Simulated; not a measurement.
Reactions of `N=[C](O)[AlH2]`.

Program: an electronic-structure code. Geometries: PBE0-D4/def2-TZVP. ΔE: electronic, gas phase. CCSD(T)/CBS adds triple-zeta CCSD(T) − MP2 to the extrapolated MP2 energy (def2 sets, frozen cores). This one scheme is used for every species. Each species was taken in one conformer, which may not be the lowest. Close contacts that the SMILES don't draw, and that count in the energies: H···Al 2.01 Å in `[AlH2][S][AlH][SiH3]`.

(1) Order these by ΔE at CCSD(T)/CBS, lowest first. (Estimate.)
A. `N=[C](O)[AlH2]` + `C=CC` → `C=C(C)[C](=N)[AlH2]` + H₂O
B. `N=[C](O)[AlH2]` + `C=C([SiH3])S` → `N=[C](O)[AlH][SH]` + `C=C[SiH3]`
C. `N=[C](O)[AlH2]` + `CCNC` → `CC[N](C)[AlH2]` + `N=CO`
D. `N=[C](O)[AlH2]` + `O[SiH3]` → `[AlH2][O][SiH3]` + `N=CO`
E. `N=[C](O)[AlH2]` + `[SiH3][AlH][SH]` → `[AlH2][S][AlH][SiH3]` + `N=CO`
F. `N=[C](O)[AlH2]` + `Cc1ccsc1` → `[CH3][AlH][C](=N)O` + `c1ccsc1`
G. `N=[C](O)[AlH2]` + H₂ → `N=CO` + `[AlH3]`

Largest T1 diagnostic: 0.015, for `N=[C](O)[AlH2]`.

Answers

(1) D (-167.9 kJ/mol), B (-151.2 kJ/mol), E (-134.3 kJ/mol), C (-96.4 kJ/mol), F (-37.2 kJ/mol), G (-18.4 kJ/mol), A (+10.2 kJ/mol).

Wall-clock times of runs on species here (2 to 15 atoms): PBE0-D4/def2-TZVP relaxation (19 runs), 0.15 s to 2.3 min each; PBE0-D4/def2-TZVP vibrational analysis (16 runs), 0.15 s to 4.4 min each. They ran on 2 to 4 threads of various AMD EPYC, Arm Neoverse and Intel Xeon processors (where recorded). Some hosts were shared with other jobs. The program was a development build.
